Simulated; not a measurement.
Species: Hs XV. Configuration: [Xe] 4f14 5d10 5f14 6s1 6p1 (not the ground configuration). Method: scalar-relativistic Kohn-Sham, PBEsol, spin-polarised, spherical densities, finite nucleus; open shells are filled with parallel spins first (spin-orbit coupling, left out, can overturn this in heavy ions); Fermi nuclear charge, rms radius 5.97 fm (estimated from 0.836 A^(1/3) + 0.57 fm); computed with a radial shooting solver on a logarithmic mesh with Libxc functionals.

Radial electron density D(r) = 4 pi r^2 rho(r):

```
   r/bohr * D(r) (the largest magnitude, 223, reaches the edge; | marks zero)
0.0006167 |       *
0.0007122 |        *
0.0008225 |          *
0.0009424 |            *
 0.001088 |              *
 0.001257 |                *
 0.001452 |                  *
 0.001663 |                     *
 0.001921 |                        *
 0.002218 |                           *
 0.002541 |                             *
 0.002935 |                                *
 0.003389 |                                   *
 0.003883 |                                     *
 0.004485 |                                       *
 0.005179 |                                        *
 0.005981 |                                        *
 0.006853 |                                        *
 0.007914 |                                      *
  0.00914 |                                     *
  0.01047 |                                   *
  0.01209 |                                  *
  0.01397 |                                  *
    0.016 |                                   *
  0.01848 |                                       *
  0.02134 |                                           *
  0.02465 |                                                *
  0.02824 |                                                    *
  0.03261 |                                                      *
  0.03766 |                                                     *
  0.04315 |                                                 *
  0.04983 |                                             *
  0.05755 |                                           *
  0.06593 |                                            *
  0.07614 |                                                *
  0.08794 |                                                     *
   0.1016 |                                                     *
   0.1164 |                                                *
   0.1344 |                                         *
   0.1552 |                                    *
   0.1778 |                                    *
   0.2053 |                                        *
   0.2371 |                                         *
   0.2717 |                                    *
   0.3138 |                          *
   0.3624 |                  *
   0.4185 |               *
   0.4794 |               *
   0.5537 |                *
   0.6395 |              *
   0.7326 |           *
   0.8461 |       *
   0.9771 |    *
    1.119 |  *
    1.293 |*
    1.493 |*
    1.724 *
    1.976 *
    2.282 *
    2.635 *
    3.019 *
```

D(r) has 5 maxima, at r = 0.00584, 0.0331, 0.0953, 0.226, 0.536 bohr, and minima at 0.0131, 0.0585, 0.164, 0.436 bohr, inside which lie 1.78, 10.55, 30.39, 62.68 electrons.

Cost: the calculation behind this took 0.45 s of wall time on one thread (processor not recorded).
